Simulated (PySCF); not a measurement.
## Peak assignment

Atom-mapped SMILES (the numbers label the heavy atoms): `[CH3:1][O:2][CH2:3][C:4]1=[CH:5][SiH2:6][C:7]1([SiH3:8])[SiH3:9]` (H(Xn): hydrogen on atom n).

Theoretical values (PySCF 2.14): σ from GIAO-PBE0/pcSseg-1, structure optimised with GFN2-xTB. No relativistic terms, one conformer, one averaged value for each set of equivalent atoms, gas phase.

Referencing at the same level of theory: TMS for $^{13}$C, $^{1}$H.

(1) Assign these signals to the numbered atoms. $^{13}$C{$^{1}$H} NMR (computed): δ 177.4 (C), 125.6 (CH), 77.6 (CH2), 59.8 (CH3), 12.1 (C).

(2) Assign these signals to the numbered atoms. $^{1}$H NMR (500 MHz, computed): δ 5.74 (t, 1H), 4.86 (m, 2H), 4.11 (s, 2H), 4.09 (s, 6H), 3.59 (s, 3H).

Answers

(1) 
| δ (ppm) | atoms | environment | reason |
| --- | --- | --- | --- |
| 177.4 | C4 | fully substituted alkene carbon | – |
| 125.6 | C5 | alkene CH | the olefinic region |
| 77.6 | C3 | allylic sp3 CH2 bonded to O | deshielded by the electronegative neighbour |
| 59.8 | C1 | methyl carbon bonded to O | the inductive effect lowers its shielding |
| 12.1 | C7 | allylic fully substituted sp3 carbon bonded to 3 Si | – |

(2) 
5.74 → H(C5), hydrogen on an alkene CH: attached to an sp2 carbon and in the plane of the double bond
4.86 → H(Si6), hydrogen on a silicon bonded to 2 C, in a 4-membered ring
4.11 → H(C3), hydrogen on an allylic sp3 CH2 bonded to O: its carbon carries O, an electronegative neighbour
4.09 → H(Si8)/H(Si9), hydrogen on a silicon bonded to C
3.59 → H(C1), hydrogen on a methyl carbon bonded to O: its carbon carries O, which withdraws density

H(C3) and H(Si8)/H(Si9) lie closer than the usual error of such a calculation, so a measured spectrum could show them in the other order.

Shifts are as computed. Against solution values, carbons near 30 ppm lie about +3 ppm off and those near 130 ppm about +5 ppm. Of 1211 compounds with measured shifts, 218 miss one by over three times the rms of a fit or turn the order of signals round; such compounds aren't used in these exercises. Multiplicities follow the n + 1 count of equivalent neighbours, as no J values were calculated; m marks all less simple cases, F and P coupling included.

Cost: the PBE0/pcSseg-1 NMR shielding run behind this (23 atoms in its input) took 93 s of wall time on one thread of Arm Neoverse V2, with a peak memory of 1.1 GiB. The host was shared with other jobs, which can slow a run.
